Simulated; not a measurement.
Results of a calculation; reference values are marked as such.
Species: Hs3+. Configuration: [Hg] 5f14 6p5 6d4 7s1 7d1 (not the ground configuration). Code: a radial shooting solver on a logarithmic mesh with Libxc functionals. Model: scalar-relativistic Kohn-Sham, exchange-only PBE, spin-unpolarised, spherical densities, point nucleus.

Unscreened Slater integrals over Kohn-Sham orbitals (hartree).

F0(7d,7d): 0.21016
F2(7d,7d): 0.11512
F4(7d,7d): 0.079126
F0(7d,7s): 0.25260
G2(7d,7s): 0.029370
F0(7d,6d): 0.26305
F2(7d,6d): 0.071538
F4(7d,6d): 0.033754
G0(7d,6d): 0.015191
G2(7d,6d): 0.021001
G4(7d,6d): 0.017921
F0(7d,5f): 0.28080
F2(7d,5f): 0.035450
F4(7d,5f): 0.015118
G1(7d,5f): 0.0095927
G3(7d,5f): 0.0093143
G5(7d,5f): 0.0077449
F0(7s,7s): 0.39212
F0(7s,6d): 0.43585
G2(7s,6d): 0.15270
F0(7s,5f): 0.49512
G3(7s,5f): 0.026421
F0(6d,6d): 0.51923
F2(6d,6d): 0.28112
F4(6d,6d): 0.19003
F0(6d,5f): 0.64090
F2(6d,5f): 0.20005
F4(6d,5f): 0.10180
G1(6d,5f): 0.074897
G3(6d,5f): 0.065905
G5(6d,5f): 0.052758
F0(5f,5f): 1.1359
F2(5f,5f): 0.57688
F4(5f,5f): 0.38315
F6(5f,5f): 0.28407

Derived for the open shells (J is the average intra-shell exchange parameter used in DFT+U). 6d: Racah B = F2/49 - 5 F4/441 = 0.003583 hartree, C = 35 F4/441 = 0.01508 hartree, C/B = 4.21, F4/F2 = 0.676, J = (F2 + F4)/14 = 0.03365 hartree. 7d: Racah B = F2/49 - 5 F4/441 = 0.001452 hartree, C = 35 F4/441 = 0.006280 hartree, C/B = 4.32, F4/F2 = 0.687, J = (F2 + F4)/14 = 0.01387 hartree.

Time and hardware: the calculation behind this took 0.24 s of wall time on one thread (processor not recorded).
